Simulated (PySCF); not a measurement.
## C4H6FN2O: g tensor and hyperfine couplings

Species: C4H6FN2O (doublet state).
Cartesian coordinates in Å at the GFN2-xTB level; atoms count from 1:
```
atom  x, y, z in Å
F1     2.4947   -1.3680   -0.4473
C2     2.1772   -0.0360   -0.3049
O3     0.9090    0.2196   -0.7404
C4    -0.1509   -0.3608    0.0363
C5    -1.4366   -0.3844   -0.7238
C6    -2.3026    0.4350   -0.0544
N7    -1.7631    0.9724    1.0453
N8    -0.5366    0.4569    1.1660
H9     2.8639    0.5300   -0.9435
H10    2.3422    0.1925    0.7614
H11    0.1794   -1.3575    0.3763
H12   -1.5799   -0.9260   -1.6335
H13   -3.3147    0.6783   -0.3126
H14    0.1175    0.9476    1.7531
```

The hyperfine couplings belong to this conformer and change with its torsions.

Identity: `FCO[C@@H]1[CH]C=NN1` [radical].

Theory: PySCF 2.14.0, UKS B3LYP, pcH-1 on C F H N O, non-relativistic, mean-field spin-orbit, GIAO. Geometry: GFN2-xTB, one conformer, isolated molecule. A GFN2-xTB geometry isn't a minimum of the functional, and hyperfine couplings can be far from their values at a DFT geometry. Stability of the SCF solution: not tested.

- g1, g2, g3: 2.00187, 2.00329, 2.00457
- g_iso: 2.00324
- Form of g: rhombic: the two nearest values differ by 47 % of g3 − g1
- ⟨S²⟩: 0.7699 (exact 0.7500)
- α and β electrons: 31, 30
- Basis functions: 260

Isotropic coupling and dipolar principal values T1 to T3, in MHz; ρ(0) is the spin density at the nucleus:

```csv
atom,isotope,a_iso,T1,T2,T3,Mulliken spin population,ρ(0) (bohr⁻³)
F1,19F,4.0,-6.7,-5.9,12.6,0.00,0.0009
C2,13C,-1.5,-1.1,-0.9,1.9,0.00,-0.0014
O3,17O,-65.2,-16.0,7.9,8.1,0.04,0.1076
C4,13C,-6.9,-2.5,0.3,2.1,-0.03,-0.0061
C5,13C,43.2,-40.5,-38.2,78.7,0.51,0.0384
C6,13C,-34.7,-24.6,10.3,14.4,-0.19,-0.0309
N7,14N,19.6,-24.0,-23.4,47.3,0.46,0.0606
N8,14N,15.5,-10.4,-10.3,20.8,0.18,0.0479
H9,1H,4.9,-1.4,-0.7,2.0,0.00,0.0011
H10,1H,-0.6,-1.8,-1.0,2.8,0.00,-0.0001
H11,1H,91.3,-2.5,-1.2,3.7,0.03,0.0204
H12,1H,-33.6,-19.8,-0.9,20.8,-0.02,-0.0075
H13,1H,6.7,-4.9,-0.9,5.8,0.01,0.0015
H14,1H,-9.3,-12.5,-5.4,17.9,-0.01,-0.0021
```

Largest spin populations (Mulliken): C5 (+0.51), N7 (+0.46), C6 (-0.19) and N8 (+0.18). Three atoms exceed +0.15. The angles at C5 add up to 360.0°, so it is planar.

The SMILES `FCO[C@@H]1[CH]C=NN1` draws the unpaired electron on C5, whose computed spin population is only +0.51.

Axes: g2 points within 10° of the C5–C6 bond and g3 points within 12° of the C4–C5 bond.

Under fast tumbling the dipolar parts average out, and these isotropic splittings remain (the largest six): 1 × 1H (H11, I = 1/2, 2 lines) with 3.26 mT, 1 × 1H (H12, I = 1/2, 2 lines) with 1.20 mT, 1 × 14N (N7, I = 1, 3 lines) with 0.70 mT, 1 × 14N (N8, I = 1, 3 lines) with 0.55 mT, 1 × 1H (H14, I = 1/2, 2 lines) with 0.33 mT and 1 × 1H (H13, I = 1/2, 2 lines) with 0.24 mT.

The 13C coupling of C5 (43.2 MHz) shows only in satellite lines or after enrichment, since that isotope makes up about 1.07 % of natural carbon.

The 17O coupling of O3 (-65.2 MHz) shows only in satellite lines or after enrichment, since that isotope makes up about 0.038 % of natural oxygen.

The PySCF run behind this (14 atoms in its input) took 57 s (wall time) on one thread of Arm Neoverse V1, with a peak memory of 0.97 GiB. The host was shared with other jobs.
